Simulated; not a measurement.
Harmonic frequencies (cm⁻¹) at PBE0-D4/def2-TZVP from the program: 88, 153, 208, 362, 488, 640, 742, 861, 916, 963, 1097, 1155, 1177, 1214, 1411, 1661, 2565, 2578, 2638, 3026, 3418.

Each molecule was computed in one conformer, which needn't be the lowest.

Problem. Which molecule is it?
A. `[BH2][GaH][CH3]`
B. `[SiH3][Al]1[O][SiH2]1`
C. `NB1BC1`
D. `BBC=N`

Solution. D.

Wall-clock times of runs on species here: PBE0-D4/def2-TZVP vibrational analysis (4 runs), 94 s to 2.8 min each. They ran on 2 threads of various AMD EPYC and Arm Neoverse processors. Shared hosts; development build.
